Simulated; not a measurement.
Molecular dynamics of CH₄OZn

The input (input.yaml):

```yaml
crystal:
  periodic: [false, false, false]
  atoms:
    - { symbol: Zn, position_ang: [0.022673, -0.0819, 0.03221] }
    - { symbol: C, position_ang: [-0.00035, -0.001559, 1.969219] }
    - { symbol: H, position_ang: [-0.980197, -0.286398, 2.362762] }
    - { symbol: H, position_ang: [0.744922, -0.676868, 2.3992] }
    - { symbol: H, position_ang: [0.222269, 1.010553, 2.31906] }
    - { symbol: O, position_ang: [0.014649, -0.044993, -1.741923] }
    - { symbol: H, position_ang: [0.230735, -0.836235, -2.226127] }
basis:
  gaussian: { orbitals: def2-SVP }
hamiltonian:
  xc: { name: BHLYP }
  dispersion: d4
md:
  timestep: 0.25
  n_steps: 150
  ensemble: nvt_nose_hoover
  temperature: 700.0
  initial_velocities: maxwell_boltzmann
  seed: 668433
  nose_hoover: { tau: 50.0, chain_length: 3 }
  masses: [{ species: H, mass: 2.014 }]
```

Run as:

```bash
$ dft run input.yaml --threads 1 --pin off --max-ram 2048MiB --backend cpu --events-out ev --progress --plain --runs-dir out
```

It starts from a relaxed structure.

Output, in part (one step line in 2, the closing report, with atoms numbered from 0):

```
md step     0: t =     0.00 fs  T =   700.0 K  F+E_penalty+E_count = -51557.23575301 eV  E_kin = 0.452410 eV  conserved = -51556.78334302 eV  (26 SCF iters)
md step     2: t =     0.50 fs  T =   689.9 K  F+E_penalty+E_count = -51557.22917265 eV  E_kin = 0.445857 eV  conserved = -51556.78331542 eV  (25 SCF iters)
md step     4: t =     1.00 fs  T =   661.8 K  F+E_penalty+E_count = -51557.21100539 eV  E_kin = 0.427751 eV  conserved = -51556.78325581 eV  (25 SCF iters)
md step     6: t =     1.50 fs  T =   621.6 K  F+E_penalty+E_count = -51557.18490613 eV  E_kin = 0.401732 eV  conserved = -51556.78318230 eV  (26 SCF iters)
md step     8: t =     2.00 fs  T =   576.2 K  F+E_penalty+E_count = -51557.15547108 eV  E_kin = 0.372382 eV  conserved = -51556.78311093 eV  (25 SCF iters)
md step    10: t =     2.50 fs  T =   532.6 K  F+E_penalty+E_count = -51557.12721651 eV  E_kin = 0.344211 eV  conserved = -51556.78305348 eV  (25 SCF iters)
md step    12: t =     3.00 fs  T =   496.5 K  F+E_penalty+E_count = -51557.10380643 eV  E_kin = 0.320877 eV  conserved = -51556.78301728 eV  (25 SCF iters)
md step    14: t =     3.50 fs  T =   471.4 K  F+E_penalty+E_count = -51557.08755411 eV  E_kin = 0.304692 eV  conserved = -51556.78300630 eV  (25 SCF iters)
md step    16: t =     4.00 fs  T =   458.6 K  F+E_penalty+E_count = -51557.07916865 eV  E_kin = 0.296364 eV  conserved = -51556.78302098 eV  (25 SCF iters)
md step    18: t =     4.50 fs  T =   456.4 K  F+E_penalty+E_count = -51557.07772460 eV  E_kin = 0.294975 eV  conserved = -51556.78305835 eV  (25 SCF iters)
md step    20: t =     5.00 fs  T =   461.3 K  F+E_penalty+E_count = -51557.08085766 eV  E_kin = 0.298168 eV  conserved = -51556.78311186 eV  (27 SCF iters)
md step    22: t =     5.50 fs  T =   468.2 K  F+E_penalty+E_count = -51557.08521275 eV  E_kin = 0.302600 eV  conserved = -51556.78317049 eV  (26 SCF iters)
md step    24: t =     6.00 fs  T =   471.4 K  F+E_penalty+E_count = -51557.08716534 eV  E_kin = 0.304661 eV  conserved = -51556.78321940 eV  (26 SCF iters)
md step    26: t =     6.50 fs  T =   466.4 K  F+E_penalty+E_count = -51557.08376649 eV  E_kin = 0.301416 eV  conserved = -51556.78324241 eV  (25 SCF iters)
md step    28: t =     7.00 fs  T =   451.2 K  F+E_penalty+E_count = -51557.07372456 eV  E_kin = 0.291582 eV  conserved = -51556.78322815 eV  (25 SCF iters)
md step    30: t =     7.50 fs  T =   427.3 K  F+E_penalty+E_count = -51557.05806436 eV  E_kin = 0.276178 eV  conserved = -51556.78317740 eV  (25 SCF iters)
md step    32: t =     8.00 fs  T =   399.9 K  F+E_penalty+E_count = -51557.04003767 eV  E_kin = 0.258437 eV  conserved = -51556.78310668 eV  (26 SCF iters)
md step    34: t =     8.50 fs  T =   375.6 K  F+E_penalty+E_count = -51557.02406969 eV  E_kin = 0.242754 eV  conserved = -51556.78304442 eV  (25 SCF iters)
md step    36: t =     9.00 fs  T =   360.5 K  F+E_penalty+E_count = -51557.01403916 eV  E_kin = 0.232985 eV  conserved = -51556.78301656 eV  (25 SCF iters)
md step    38: t =     9.50 fs  T =   357.3 K  F+E_penalty+E_count = -51557.01172146 eV  E_kin = 0.230902 eV  conserved = -51556.78303156 eV  (25 SCF iters)
md step    40: t =    10.00 fs  T =   364.7 K  F+E_penalty+E_count = -51557.01626299 eV  E_kin = 0.235675 eV  conserved = -51556.78307635 eV  (25 SCF iters)
md step    42: t =    10.50 fs  T =   378.5 K  F+E_penalty+E_count = -51557.02493311 eV  E_kin = 0.244602 eV  conserved = -51556.78312620 eV  (27 SCF iters)
md step    44: t =    11.00 fs  T =   393.9 K  F+E_penalty+E_count = -51557.03458595 eV  E_kin = 0.254564 eV  conserved = -51556.78316034 eV  (25 SCF iters)
md step    46: t =    11.50 fs  T =   407.4 K  F+E_penalty+E_count = -51557.04293613 eV  E_kin = 0.263284 eV  conserved = -51556.78317110 eV  (25 SCF iters)
md step    48: t =    12.00 fs  T =   417.5 K  F+E_penalty+E_count = -51557.04908628 eV  E_kin = 0.269856 eV  conserved = -51556.78316290 eV  (25 SCF iters)
md step    50: t =    12.50 fs  T =   424.8 K  F+E_penalty+E_count = -51557.05332553 eV  E_kin = 0.274559 eV  conserved = -51556.78314555 eV  (25 SCF iters)
md step    52: t =    13.00 fs  T =   430.6 K  F+E_penalty+E_count = -51557.05657171 eV  E_kin = 0.278298 eV  conserved = -51556.78312791 eV  (25 SCF iters)
md step    54: t =    13.50 fs  T =   436.4 K  F+E_penalty+E_count = -51557.05982974 eV  E_kin = 0.282074 eV  conserved = -51556.78311519 eV  (25 SCF iters)
md step    56: t =    14.00 fs  T =   443.5 K  F+E_penalty+E_count = -51557.06384493 eV  E_kin = 0.286630 eV  conserved = -51556.78310929 eV  (25 SCF iters)
md step    58: t =    14.50 fs  T =   452.3 K  F+E_penalty+E_count = -51557.06894638 eV  E_kin = 0.292297 eV  conserved = -51556.78311088 eV  (25 SCF iters)
md step    60: t =    15.00 fs  T =   462.5 K  F+E_penalty+E_count = -51557.07499271 eV  E_kin = 0.298936 eV  conserved = -51556.78312011 eV  (25 SCF iters)
md step    62: t =    15.50 fs  T =   473.3 K  F+E_penalty+E_count = -51557.08135068 eV  E_kin = 0.305916 eV  conserved = -51556.78313727 eV  (25 SCF iters)
md step    64: t =    16.00 fs  T =   482.9 K  F+E_penalty+E_count = -51557.08689105 eV  E_kin = 0.312106 eV  conserved = -51556.78316163 eV  (27 SCF iters)
md step    66: t =    16.50 fs  T =   488.8 K  F+E_penalty+E_count = -51557.09004870 eV  E_kin = 0.315943 eV  conserved = -51556.78319056 eV  (25 SCF iters)
md step    68: t =    17.00 fs  T =   488.4 K  F+E_penalty+E_count = -51557.08902312 eV  E_kin = 0.315623 eV  conserved = -51556.78321790 eV  (26 SCF iters)
md step    70: t =    17.50 fs  T =   478.9 K  F+E_penalty+E_count = -51557.08219013 eV  E_kin = 0.309521 eV  conserved = -51556.78323365 eV  (26 SCF iters)
md step    72: t =    18.00 fs  T =   459.2 K  F+E_penalty+E_count = -51557.06872666 eV  E_kin = 0.296812 eV  conserved = -51556.78322622 eV  (26 SCF iters)
md step    74: t =    18.50 fs  T =   430.4 K  F+E_penalty+E_count = -51557.04931218 eV  E_kin = 0.278167 eV  conserved = -51556.78318719 eV  (26 SCF iters)
md step    76: t =    19.00 fs  T =   396.4 K  F+E_penalty+E_count = -51557.02659237 eV  E_kin = 0.256217 eV  conserved = -51556.78311852 eV  (25 SCF iters)
md step    78: t =    19.50 fs  T =   364.2 K  F+E_penalty+E_count = -51557.00498457 eV  E_kin = 0.235357 eV  conserved = -51556.78303781 eV  (25 SCF iters)
md step    80: t =    20.00 fs  T =   341.4 K  F+E_penalty+E_count = -51556.98955172 eV  E_kin = 0.220630 eV  conserved = -51556.78297523 eV  (25 SCF iters)
md step    82: t =    20.50 fs  T =   334.0 K  F+E_penalty+E_count = -51556.98415947 eV  E_kin = 0.215892 eV  conserved = -51556.78296009 eV  (24 SCF iters)
md step    84: t =    21.00 fs  T =   343.6 K  F+E_penalty+E_count = -51556.98972758 eV  E_kin = 0.222084 eV  conserved = -51556.78300351 eV  (26 SCF iters)
md step    86: t =    21.50 fs  T =   366.0 K  F+E_penalty+E_count = -51557.00357556 eV  E_kin = 0.236571 eV  conserved = -51556.78309044 eV  (27 SCF iters)
md step    88: t =    22.00 fs  T =   393.0 K  F+E_penalty+E_count = -51557.02032464 eV  E_kin = 0.254027 eV  conserved = -51556.78318759 eV  (25 SCF iters)
md step    90: t =    22.50 fs  T =   415.3 K  F+E_penalty+E_count = -51557.03389960 eV  E_kin = 0.268413 eV  conserved = -51556.78326096 eV  (26 SCF iters)
md step    92: t =    23.00 fs  T =   425.6 K  F+E_penalty+E_count = -51557.03961460 eV  E_kin = 0.275046 eV  conserved = -51556.78328996 eV  (26 SCF iters)
md step    94: t =    23.50 fs  T =   420.7 K  F+E_penalty+E_count = -51557.03548950 eV  E_kin = 0.271917 eV  conserved = -51556.78327144 eV  (26 SCF iters)
md step    96: t =    24.00 fs  T =   402.3 K  F+E_penalty+E_count = -51557.02252310 eV  E_kin = 0.259984 eV  conserved = -51556.78321486 eV  (26 SCF iters)
md step    98: t =    24.50 fs  T =   375.4 K  F+E_penalty+E_count = -51557.00413950 eV  E_kin = 0.242626 eV  conserved = -51556.78313677 eV  (26 SCF iters)
md step   100: t =    25.00 fs  T =   347.6 K  F+E_penalty+E_count = -51556.98518205 eV  E_kin = 0.224655 eV  conserved = -51556.78305516 eV  (25 SCF iters)
md step   102: t =    25.50 fs  T =   326.8 K  F+E_penalty+E_count = -51556.97076966 eV  E_kin = 0.211180 eV  conserved = -51556.78298676 eV  (26 SCF iters)
md step   104: t =    26.00 fs  T =   319.5 K  F+E_penalty+E_count = -51556.96521403 eV  E_kin = 0.206524 eV  conserved = -51556.78294548 eV  (26 SCF iters)
md step   106: t =    26.50 fs  T =   330.1 K  F+E_penalty+E_count = -51556.97113242 eV  E_kin = 0.213337 eV  conserved = -51556.78294010 eV  (25 SCF iters)
md step   108: t =    27.00 fs  T =   359.0 K  F+E_penalty+E_count = -51556.98887443 eV  E_kin = 0.232017 eV  conserved = -51556.78297311 eV  (27 SCF iters)
md step   110: t =    27.50 fs  T =   403.1 K  F+E_penalty+E_count = -51557.01635780 eV  E_kin = 0.260538 eV  conserved = -51556.78304001 eV  (25 SCF iters)
md step   112: t =    28.00 fs  T =   456.0 K  F+E_penalty+E_count = -51557.04936181 eV  E_kin = 0.294729 eV  conserved = -51556.78312903 eV  (25 SCF iters)
md step   114: t =    28.50 fs  T =   509.1 K  F+E_penalty+E_count = -51557.08226441 eV  E_kin = 0.329003 eV  conserved = -51556.78322304 eV  (26 SCF iters)
md step   116: t =    29.00 fs  T =   553.1 K  F+E_penalty+E_count = -51557.10914397 eV  E_kin = 0.357444 eV  conserved = -51556.78330106 eV  (26 SCF iters)
md step   118: t =    29.50 fs  T =   580.4 K  F+E_penalty+E_count = -51557.12510780 eV  E_kin = 0.375143 eV  conserved = -51556.78334191 eV  (26 SCF iters)
md step   120: t =    30.00 fs  T =   587.2 K  F+E_penalty+E_count = -51557.12760850 eV  E_kin = 0.379507 eV  conserved = -51556.78333031 eV  (26 SCF iters)
md step   122: t =    30.50 fs  T =   574.3 K  F+E_penalty+E_count = -51557.11736160 eV  E_kin = 0.371188 eV  conserved = -51556.78326491 eV  (26 SCF iters)
md step   124: t =    31.00 fs  T =   547.9 K  F+E_penalty+E_count = -51557.09837337 eV  E_kin = 0.354120 eV  conserved = -51556.78316510 eV  (25 SCF iters)
md step   126: t =    31.50 fs  T =   517.3 K  F+E_penalty+E_count = -51557.07673388 eV  E_kin = 0.334328 eV  conserved = -51556.78306751 eV  (25 SCF iters)
md step   128: t =    32.00 fs  T =   491.6 K  F+E_penalty+E_count = -51557.05838441 eV  E_kin = 0.317717 eV  conserved = -51556.78301078 eV  (25 SCF iters)
md step   130: t =    32.50 fs  T =   476.2 K  F+E_penalty+E_count = -51557.04679916 eV  E_kin = 0.307768 eV  conserved = -51556.78301419 eV  (27 SCF iters)
md step   132: t =    33.00 fs  T =   470.9 K  F+E_penalty+E_count = -51557.04181653 eV  E_kin = 0.304365 eV  conserved = -51556.78306685 eV  (24 SCF iters)
md step   134: t =    33.50 fs  T =   471.0 K  F+E_penalty+E_count = -51557.04025332 eV  E_kin = 0.304387 eV  conserved = -51556.78313606 eV  (25 SCF iters)
md step   136: t =    34.00 fs  T =   469.7 K  F+E_penalty+E_count = -51557.03781952 eV  E_kin = 0.303582 eV  conserved = -51556.78318824 eV  (25 SCF iters)
md step   138: t =    34.50 fs  T =   462.0 K  F+E_penalty+E_count = -51557.03114794 eV  E_kin = 0.298589 eV  conserved = -51556.78320527 eV  (25 SCF iters)
md step   140: t =    35.00 fs  T =   445.8 K  F+E_penalty+E_count = -51557.01895676 eV  E_kin = 0.288096 eV  conserved = -51556.78318775 eV  (25 SCF iters)
md step   142: t =    35.50 fs  T =   422.3 K  F+E_penalty+E_count = -51557.00209562 eV  E_kin = 0.272909 eV  conserved = -51556.78314864 eV  (25 SCF iters)
md step   144: t =    36.00 fs  T =   394.9 K  F+E_penalty+E_count = -51556.98282475 eV  E_kin = 0.255251 eV  conserved = -51556.78310369 eV  (25 SCF iters)
md step   146: t =    36.50 fs  T =   368.0 K  F+E_penalty+E_count = -51556.96385413 eV  E_kin = 0.237810 eV  conserved = -51556.78306599 eV  (25 SCF iters)
md step   148: t =    37.00 fs  T =   344.9 K  F+E_penalty+E_count = -51556.94752593 eV  E_kin = 0.222928 eV  conserved = -51556.78304309 eV  (25 SCF iters)
md step   150: t =    37.50 fs  T =   328.2 K  F+E_penalty+E_count = -51556.93530681 eV  E_kin = 0.212086 eV  conserved = -51556.78303756 eV  (27 SCF iters)
Total energy: -51556.93546420 eV, -1894.6824317632 hartree
Atom 0 at     0.143922    -0.027012     0.027963 Å, force    -0.399394    -0.635682     0.334460 eV/Å
Atom 1 at    -0.174833    -0.072780     1.952315 Å, force     0.820877    -0.114506     0.163051 eV/Å
Atom 2 at    -1.201356    -0.454199     2.072084 Å, force     0.028999     0.814786     0.124760 eV/Å
Atom 3 at     0.428948    -0.794679     2.524592 Å, force     0.172146     0.168646    -0.369577 eV/Å
Atom 4 at     0.068052     0.929553     2.361892 Å, force    -0.802930    -0.522619     0.076597 eV/Å
Atom 5 at    -0.215850    -0.156704    -1.687134 Å, force     0.212704    -1.450134    -1.933325 eV/Å
Atom 6 at    -0.142373    -0.939274    -2.300236 Å, force    -0.032402     1.739509     1.604034 eV/Å
Dipole moment:     0.238915    -0.171043     0.161561 e Å
```

The run went to its last step. The conserved energy stayed within 0.058 meV per atom of its start (net change 0.044 meV per atom), so the integration is sound. The mean temperature of the second half is 39 % below the set value. A run of 0.037 ps of so small a system gives no equilibrium averages.

The same pairs are bonded in the first frame and the last. Pairs count as bonded within 1.25 times the sum of covalent radii (0.12 Å more for H–H).

Last frame:

```xyz
7
Properties=species:S:1:pos:R:3
Zn 0.144 -0.027 0.028
C -0.175 -0.073 1.952
H -1.201 -0.454 2.072
H 0.429 -0.795 2.525
H 0.068 0.930 2.362
O -0.216 -0.157 -1.687
H -0.142 -0.939 -2.300
```

Time of the run: 7.2 min on 1 thread of Arm Neoverse V1 (shared host), peak memory 0.15 GiB.
